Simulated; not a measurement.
Program: an electronic-structure code.

The input (input.yaml):

```yaml
crystal:
  periodic: [false, false, false]
  atoms:
    - { symbol: B, position_ang: [-0.020744, -0.02209, -0.052635] }
    - { symbol: O, position_ang: [0.012791, 0.015308, 1.315518] }
    - { symbol: H, position_ang: [-0.845144, 0.155257, 1.696045] }
    - { symbol: "N", position_ang: [1.207447, 0.114437, -0.721717] }
    - { symbol: H, position_ang: [1.287591, -0.14322, -1.688948] }
    - { symbol: H, position_ang: [2.069435, 0.404958, -0.278999] }
    - { symbol: "N", position_ang: [-1.240814, -0.198978, -0.786847] }
    - { symbol: H, position_ang: [-2.080485, -0.220985, -0.312344] }
    - { symbol: H, position_ang: [-1.338699, 0.121837, -1.722722] }
basis:
  gaussian: { orbitals: def2-SVP }
hamiltonian:
  xc: hf
md:
  timestep: 0.25
  n_steps: 25
  ensemble: nvt_langevin
  temperature: 30000.0
  initial_velocities: maxwell_boltzmann
  seed: 233553
  friction: 0.02
```

Run as:

```bash
$ dft run input.yaml --threads 1 --pin off --max-ram 2048MiB --backend cpu --events-out ev --progress --plain --runs-dir out
```

Problem. Is this a sound run?

Solution. The starting temperature is far beyond what bonds survive. The program accepted the input, but its numbers aren't properties of this system. All steps were run.

```
md step     0: t =     0.00 fs  T = 26666.7 K  F+E_penalty+E_count = -5750.80193073 eV  E_kin = 31.022400 eV  (27 SCF iters)
md step     1: t =     0.25 fs  T = 27267.1 K  F+E_penalty+E_count = -5750.34256781 eV  E_kin = 31.720896 eV  (22 SCF iters)
md step     2: t =     0.50 fs  T = 25435.9 K  F+E_penalty+E_count = -5749.21361411 eV  E_kin = 29.590617 eV  (24 SCF iters)
md step     3: t =     0.75 fs  T = 24643.5 K  F+E_penalty+E_count = -5747.68849784 eV  E_kin = 28.668822 eV  (23 SCF iters)
md step     4: t =     1.00 fs  T = 22136.6 K  F+E_penalty+E_count = -5746.24881449 eV  E_kin = 25.752383 eV  (24 SCF iters)
md step     5: t =     1.25 fs  T = 21313.9 K  F+E_penalty+E_count = -5745.35941645 eV  E_kin = 24.795318 eV  (25 SCF iters)
md step     6: t =     1.50 fs  T = 22499.4 K  F+E_penalty+E_count = -5745.04146961 eV  E_kin = 26.174407 eV  (25 SCF iters)
md step     7: t =     1.75 fs  T = 22628.5 K  F+E_penalty+E_count = -5744.94173514 eV  E_kin = 26.324617 eV  (26 SCF iters)
md step     8: t =     2.00 fs  T = 22775.9 K  F+E_penalty+E_count = -5744.88124030 eV  E_kin = 26.496102 eV  (27 SCF iters)
md step     9: t =     2.25 fs  T = 21297.0 K  F+E_penalty+E_count = -5744.64598823 eV  E_kin = 24.775681 eV  (27 SCF iters)
md step    10: t =     2.50 fs  T = 23252.7 K  F+E_penalty+E_count = -5744.13498882 eV  E_kin = 27.050828 eV  (27 SCF iters)
md step    11: t =     2.75 fs  T = 25133.8 K  F+E_penalty+E_count = -5743.42852002 eV  E_kin = 29.239152 eV  (32 SCF iters)
md step    12: t =     3.00 fs  T = 23909.7 K  F+E_penalty+E_count = -5742.59616019 eV  E_kin = 27.815078 eV  (33 SCF iters)
md step    13: t =     3.25 fs  T = 22916.0 K  F+E_penalty+E_count = -5741.68227251 eV  E_kin = 26.659153 eV  (34 SCF iters)
md step    14: t =     3.50 fs  T = 21052.3 K  F+E_penalty+E_count = -5740.78030674 eV  E_kin = 24.490968 eV  (33 SCF iters)
md step    15: t =     3.75 fs  T = 19636.0 K  F+E_penalty+E_count = -5739.99032311 eV  E_kin = 22.843375 eV  (34 SCF iters)
md step    16: t =     4.00 fs  T = 19064.8 K  F+E_penalty+E_count = -5739.29813920 eV  E_kin = 22.178806 eV  (34 SCF iters)
md step    17: t =     4.25 fs  T = 18706.3 K  F+E_penalty+E_count = -5738.70171214 eV  E_kin = 21.761816 eV  (35 SCF iters)
md step    18: t =     4.50 fs  T = 18865.4 K  F+E_penalty+E_count = -5738.24519924 eV  E_kin = 21.946931 eV  (44 SCF iters)
md step    19: t =     4.75 fs  T = 20337.4 K  F+E_penalty+E_count = -5737.89058390 eV  E_kin = 23.659362 eV  (32 SCF iters)
md step    20: t =     5.00 fs  T = 19387.9 K  F+E_penalty+E_count = -5737.61927588 eV  E_kin = 22.554685 eV  (32 SCF iters)
md step    21: t =     5.25 fs  T = 19846.0 K  F+E_penalty+E_count = -5737.43438992 eV  E_kin = 23.087682 eV  (32 SCF iters)
md step    22: t =     5.50 fs  T = 18811.3 K  F+E_penalty+E_count = -5737.29796135 eV  E_kin = 21.883913 eV  (33 SCF iters)
md step    23: t =     5.75 fs  T = 18750.2 K  F+E_penalty+E_count = -5737.17757181 eV  E_kin = 21.812909 eV  (32 SCF iters)
md step    24: t =     6.00 fs  T = 18395.4 K  F+E_penalty+E_count = -5737.07012819 eV  E_kin = 21.400053 eV  (33 SCF iters)
md step    25: t =     6.25 fs  T = 16559.0 K  F+E_penalty+E_count = -5736.95514374 eV  E_kin = 19.263796 eV  (58 SCF iters)
Total energy: -5736.95514374 eV, -210.8292128845 hartree
Atom 0 at     0.309865    -0.168893     0.125818 Å, force    -3.503792     2.403853    -6.963285 eV/Å
Atom 1 at    -0.228153    -0.602329     1.218450 Å, force    -1.210654     0.404168     4.723994 eV/Å
Atom 2 at    -1.083897    -0.105066     1.449337 Å, force     3.007521    -1.664608    -0.739113 eV/Å
Atom 3 at     0.997723     0.452634    -0.957084 Å, force     2.117899    -1.932245     2.847386 eV/Å
Atom 4 at     2.866289    -0.211801    -1.317848 Å, force    -1.593348     1.914488     2.900978 eV/Å
Atom 5 at     2.597712     0.730481     0.240627 Å, force    -0.109634    -1.392854    -2.996220 eV/Å
Atom 6 at    -1.123287    -0.043685    -0.892816 Å, force     5.660040     0.936676     0.293860 eV/Å
Atom 7 at    -1.631645    -0.502703    -0.179068 Å, force    -2.177990     0.497039    -1.426005 eV/Å
Atom 8 at    -1.037268     0.604311    -1.689420 Å, force    -2.190042    -1.166517     1.358406 eV/Å
Dipole moment:    -0.107879     0.015788     0.368549 e Å
```

Run time: the run behind this (9 atoms in its input) took 32 s (wall time) on one thread of Arm Neoverse V1, with a peak memory of 0.13 GiB. The host was shared, so the time is rough. The program was a development build.
